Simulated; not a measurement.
# Nudged elastic band run: BBrClFH₂

The input (input.yaml):

```yaml
crystal:
  periodic: [false, false, false]
  atoms:
    - { symbol: B, position_ang: [-0.035184, 0.362731, 0.052158] }
    - { symbol: Cl, position_ang: [-0.085798, 0.728272, 1.782151] }
    - { symbol: H, position_ang: [1.021055, 0.17738, -0.5081] }
    - { symbol: F, position_ang: [-1.173044, 0.338893, -0.61669] }
    - { symbol: Br, position_ang: [0.153901, -3.094283, 0.955398] }
    - { symbol: H, position_ang: [0.16137, -2.026592, 1.918384] }
basis:
  gaussian: { orbitals: def2-SVP }
hamiltonian:
  xc: pbe
neb:
  order_check: false
  images: 7
  f_tol: 0.5
  max_iterations: 60
  final_atoms:
    - { symbol: B, position_ang: [0.00182566, -0.53204879, -0.42738513] }
    - { symbol: Cl, position_ang: [0.0288406, 0.29830533, 2.70975017] }
    - { symbol: H, position_ang: [1.03835188, 0.07898066, -0.54381902] }
    - { symbol: F, position_ang: [-1.15932926, 0.02947104, -0.70307589] }
    - { symbol: Br, position_ang: [0.03167174, -2.40578566, 0.05435286] }
    - { symbol: H, position_ang: [0.10093939, -0.98252158, 2.49347802] }
  initial_path:
    images:
      - { positions_ang: [[-0.035184, 0.362731, 0.052158], [-0.085798, 0.728272, 1.782151], [1.021055, 0.17738, -0.5081], [-1.173044, 0.338893, -0.61669], [0.153901, -3.094283, 0.955398], [0.16137, -2.026592, 1.918384]] }
      - { positions_ang: [[-0.02564525, 0.27440423, 0.04145866], [-0.06233278, 0.53980724, 1.89138261], [1.02380849, 0.13584483, -0.52808956], [-1.16518678, 0.26125022, -0.62446426], [0.13692593, -2.87599958, 0.89450412], [0.13473039, -1.84890594, 1.90850943]] }
      - { positions_ang: [[-0.0161065, 0.18607746, 0.03075932], [-0.03886756, 0.35134248, 2.00061421], [1.02656199, 0.09430966, -0.54807911], [-1.15732957, 0.18360745, -0.63223852], [0.11995087, -2.65771616, 0.83361024], [0.10809077, -1.67121989, 1.89863487]] }
      - { positions_ang: [[-0.00656775, 0.09775069, 0.02005998], [-0.01540234, 0.16287772, 2.10984582], [1.02931548, 0.05277449, -0.56806867], [-1.14947235, 0.10596467, -0.64001278], [0.1029758, -2.43943274, 0.77271635], [0.08145116, -1.49353383, 1.8887603]] }
      - { positions_ang: [[0.002971, 0.00942392, 0.00936064], [0.00806288, -0.02558704, 2.21907743], [1.03206898, 0.01123932, -0.58805823], [-1.14161513, 0.0283219, -0.64778704], [0.08600073, -2.22114931, 0.71182247], [0.05481154, -1.31584777, 1.87888573]] }
      - { positions_ang: [[0.00268466, -0.12594426, -0.09982581], [0.01325731, 0.05538605, 2.34174561], [1.0336397, 0.02817465, -0.57699843], [-1.14604367, 0.02860918, -0.66160926], [0.07241848, -2.2673084, 0.54745507], [0.06634351, -1.23251622, 2.03253381]] }
      - { positions_ang: [[0.00239833, -0.26131244, -0.20901225], [0.01845174, 0.13635915, 2.4644138], [1.03521043, 0.04510999, -0.56593862], [-1.1504722, 0.02889647, -0.67543147], [0.05883623, -2.31346749, 0.38308767], [0.07787547, -1.14918468, 2.18618188]] }
      - { positions_ang: [[0.00211199, -0.39668061, -0.31819869], [0.02364617, 0.21733224, 2.58708198], [1.03678116, 0.06204532, -0.55487882], [-1.15490073, 0.02918376, -0.68925368], [0.04525398, -2.35962657, 0.21872026], [0.08940743, -1.06585313, 2.33982995]] }
      - { positions_ang: [[0.00182566, -0.53204879, -0.42738513], [0.0288406, 0.29830533, 2.70975017], [1.03835188, 0.07898066, -0.54381902], [-1.15932926, 0.02947104, -0.70307589], [0.03167174, -2.40578566, 0.05435286], [0.10093939, -0.98252158, 2.49347802]] }
```

Command:

```bash
$ dft run input.yaml --threads 2 --pin off --max-ram 3072MiB --backend cpu --events-out ev --progress --plain --runs-dir out
```

Output, in part (warnings, iteration lines, the closing report on the highest movable image, with atoms numbered from 0):

```
NEB end point (image 0): max|allowed force component| = 2.325e-2 eV/Å (the criterion of neb.relax_end_points is 1.000e-1)
NEB end point (image 8): max|allowed force component| = 1.814e-2 eV/Å (the criterion of neb.relax_end_points is 1.000e-1)
NEB iter   1: max|band force component| = 7.061e0 eV/Å  barrier→ = 2.5260 eV  barrier← = 2.3658 eV  Δτ_max = 0.2000 Å  (223 SCF iters)
NEB iter   2: max|band force component| = 2.196e0 eV/Å  barrier→ = 0.9285 eV  barrier← = 0.7683 eV  Δτ_max = 0.2000 Å  (200 SCF iters)
NEB iter   3: max|band force component| = 1.251e0 eV/Å  barrier→ = 0.6755 eV  barrier← = 0.5153 eV  Δτ_max = 0.2000 Å  (199 SCF iters)
NEB iter   4: max|band force component| = 1.159e0 eV/Å  barrier→ = 0.6259 eV  barrier← = 0.4657 eV  Δτ_max = 0.1468 Å  (193 SCF iters)
NEB iter   5: max|band force component| = 7.735e-1 eV/Å  barrier→ = 0.6541 eV  barrier← = 0.4939 eV  Δτ_max = 0.1063 Å  (189 SCF iters)
NEB iter   6: max|band force component| = 6.852e-1 eV/Å  barrier→ = 0.6209 eV  barrier← = 0.4607 eV  Δτ_max = 0.0533 Å  (173 SCF iters)
NEB iter   7: max|band force component| = 3.753e-1 eV/Å  barrier→ = 0.5781 eV  barrier← = 0.4179 eV  CI = image 4  Δτ_max = 0.0000 Å  (348 SCF iters)
Total energy: -85962.16353615 eV, -3159.0512427062 hartree
Atom 0 at     0.015885    -0.180813     0.100836 Å, force    -0.055694    -0.188605    -0.137731 eV/Å
Atom 1 at    -0.000246     0.263475     2.022246 Å, force    -0.006451     0.422289     0.081918 eV/Å
Atom 2 at     1.067576     0.075265    -0.438336 Å, force    -0.014669     0.017925     0.059958 eV/Å
Atom 3 at    -1.163297     0.064030    -0.461046 Å, force     0.029619     0.071850     0.013304 eV/Å
Atom 4 at     0.103672    -2.435618     0.563326 Å, force     0.006090     0.170580     0.063314 eV/Å
Atom 5 at     0.018711    -1.299938     1.796275 Å, force     0.041105    -0.494040    -0.080762 eV/Å
Dipole moment:     0.101305     0.007398     0.170995 e Å
```

It converged. The threshold of 0.5 eV/Å is loose, so the images may lie well off the minimum-energy path. The order of the point at the top wasn't checked. The orbitals stay closed-shell, which can raise the energy where a bond breaks towards radicals; this wasn't checked here.

Final band (atoms are numbered from 1 in the order of the input):

```csv
image,path coordinate (Å),energy (kcal/mol),B1–Cl2 (Å),Br5–H6 (Å),B1–Br5 (Å)
0,0.00,0.0,1.77,1.44,3.58
1,0.36,0.3,1.77,1.44,3.28
2,0.72,2.2,1.79,1.45,2.95
3,1.08,7.4,1.85,1.50,2.60
4,1.45,13.3,1.97,1.68,2.30
5,1.81,11.0,2.24,1.97,2.08
6,2.17,6.4,2.61,2.28,1.98
7,2.54,4.2,2.96,2.57,1.94
8,2.90,3.7,3.25,2.82,1.93
```

Run time: 55 s on 2 threads of Arm Neoverse V2, with other jobs on the host, peak memory 0.13 GiB.
